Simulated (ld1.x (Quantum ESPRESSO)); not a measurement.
## Before and after: TM semilocal potential for radium (Ra)

* Element: radium (Ra)
* Generator: ld1.x (Quantum ESPRESSO) 7.5
* Type: norm-conserving Troullier–Martins (semilocal form)
* Functional: PBE
* Relativity: scalar-relativistic
* Frozen core: [Rn]
* Valence charge: 2
* Reference configuration: 6d0 7s2 7p0
* Partial waves: 7p (bound, empty): rc 4.20 bohr; 6d (bound, empty): rc 3.35 bohr; 7s (bound): rc 4.20 bohr
* Local potential: the s channel
* Core correction: none

Change: wave 6d (bound): rc 3.35 bohr becomes 6d (bound): rc 5.06 bohr.

Cutoffs: the cutoffs (Ry, on a coarse ladder) from which the occupation-weighted sum of valence levels, in a spherical-Bessel basis at the reference potential, stays within 10 and 1 mRy of its value at 400 Ry; they do not see the model core or the augmentation charge, which bear on the density cutoff. Errors are all-electron minus pseudo energies relative to the spin-unpolarised reference configuration.

Task: How do hardness, ghosts and transferability respond?

Result: Both files are so soft that the ladder of cutoffs tells neither apart; of the 7 tests that both files solve, the error grows in 0 and shrinks in 2 by more than 15 % and 0.3 meV (median size 31.1 → 30.4 meV); neither file shows a bound ghost. A semilocal file is local in each channel, so a ghost entry of none says nothing of the separable form that plane-wave codes build from it.

| quantity | base | changed |
| --- | --- | --- |
| cutoff, loose | 6 Ry | 6 Ry |
| cutoff, tight | 6 Ry | 6 Ry |
| bound ghosts | none | none |
| error for 6d0 7s1 7p0, meV [ΔE 5.45 eV] | +11 | +11 |
| error for 6d0 7s1.5 7p0, meV [ΔE 2.17 eV] | -0.3 | -0.3 |
| error for 6d0 7s1 7p1, meV [ΔE 2.34 eV] | +30 | +30 |
| error for 6d0 7s0 7p2, meV [ΔE 4.81 eV] | +186 | +186 |
| error for 6d1 7s0 7p0, meV [ΔE 7.08 eV] | +187 | +157 |
| error for 6d0.5 7s1.5 7p0, meV [ΔE 0.99 eV] | +31 | +26 |
| error for 6d1 7s1 7p0, meV [ΔE 1.98 eV] | +90 | +78 |

Cost: two timed runs behind this took 1.7 s of wall time each, on one thread (processor not recorded).
